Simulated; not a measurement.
The same ligand exchange along the group B, Al, In.

Program: an electronic-structure code. Geometries: PBE0-D4/def2-TZVP. ΔE: electronic, gas phase. CCSD(T)/CBS is the MP2 limit (def2-TZVPP, def2-QZVPP) plus CCSD(T) − MP2 in def2-TZVPP, frozen cores. Functionals use def2-TZVPP. def2 core potentials past Kr. For Br, In outer-core shells are correlated without core-valence functions, which leaves a few kJ/mol of doubt a bond. Scalar relativity is left out up to krypton. Each species was taken in one conformer, which may not be the lowest.

```json
{"reaction": "`BN(C)CC` + HBr → `BBr` + ethylmethylamine", "CCSD/CBS(def2) (kJ/mol)": "65", "LDA (SPW92) (kJ/mol)": "90", "MP2/CBS(def2) (kJ/mol)": "67"}
{"reaction": "`CC[N](C)[AlH2]` + HBr → `[AlH2][Br]` + ethylmethylamine", "CCSD/CBS(def2) (kJ/mol)": "-81", "LDA (SPW92) (kJ/mol)": "-59", "MP2/CBS(def2) (kJ/mol)": "-78"}
{"reaction": "`CC[N](C)[InH2]` + HBr → `[Br][InH2]` + ethylmethylamine", "CCSD/CBS(def2) (kJ/mol)": "-131", "LDA (SPW92) (kJ/mol)": "-111", "MP2/CBS(def2) (kJ/mol)": "-121"}
```

Give the CCSD(T)/CBS values in the same order. (An estimate is asked.)

Computed: 68, -76, -123 kJ/mol.

Largest T1 diagnostic: 0.016, for `CC[N](C)[InH2]`.

Wall-clock times of runs on species here (2 to 15 atoms): PBE0-D4/def2-TZVPP single point (8 runs), 0.5 to 10 s each; PBE0-D4/def2-TZVP vibrational analysis (8 runs), 3.5 s to 17 min each. They ran on 2 to 8 threads of various AMD EPYC, Arm Neoverse and Intel Xeon processors (where recorded). Some hosts were shared, so the times are rough. The program was a development build.
